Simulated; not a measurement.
Calculated with an electronic-structure code (gas phase, PBE0-D4/def2-TZVP geometries, no zero-point term in ΔE). CCSD(T)/CBS adds triple-zeta CCSD(T) − MP2 to the extrapolated MP2 energy (def2 sets, frozen cores). This one scheme is used for every species. Functionals use def2-TZVPP. B3LYP here is the variant with VWN-RPA as its local correlation; programs differ in this. def2 core potentials past Kr. For Ga, Sn outer-core shells are correlated without core-valence functions, which leaves a few kJ/mol of doubt a bond. Scalar relativity is left out up to krypton. One conformer a species, not always the lowest.

Reaction (formal exchange of groups at a Ga–N bond): `[NH2][GaH][CH2]F` + `[SnH4]` → `F[CH2][GaH][SnH3]` + NH₃

```csv
level,ΔE (kJ/mol),difference from CCSD(T)/CBS
PBE-D4,-14.6,-5.9
r2SCAN-D4,-6.4,2.3
PBE0-D4,-14.2,-5.5
B3LYP-D4,-9.6,-0.9
ωB97X-V,-1.5,7.2
ωB97M-V,-5.6,3.1
B2PLYP,-3.7,5.0
PBE,-13.1,-4.4
r2SCAN,-5.9,2.8
PBE0,-12.5,-3.8
B3LYP,-7.0,1.7
HF/def2-TZVPP,0.3,9.0
MP2/def2-TZVPP,-3.1,5.6
SCS-MP2/def2-TZVPP,0.1,8.8
CCSD/def2-TZVPP,-2.4,6.3
CCSD(T)/def2-TZVPP,-2.2,6.5
HF/def2-QZVPP,1.4,10.1
MP2/def2-QZVPP,-6.4,2.3
SCS-MP2/def2-QZVPP,-2.7,6.0
HF/CBS(def2),1.5,10.2
MP2/CBS(def2),-9.6,-0.9
CCSD/CBS(def2),-8.9,-0.2
CCSD(T)/CBS,-8.7,0
```

Largest T1 diagnostic among the species: 0.013.

CCSD(T)/CBS has its own doubt, a few kJ/mol and more with outer-core shells, so smaller differences from it don't rank the levels.

Wall-clock times of runs on species here (4 to 10 atoms): PBE0-D4/def2-TZVPP single point (4 runs), 0.46 to 7 s each; CCSD(T)/def2-TZVPP single point (4 runs), 1.6 s to 3.6 min each. They ran on 2 to 4 threads of AMD EPYC 7R13 or Arm Neoverse V2 (where recorded). Some hosts were shared, and the program was a development build.
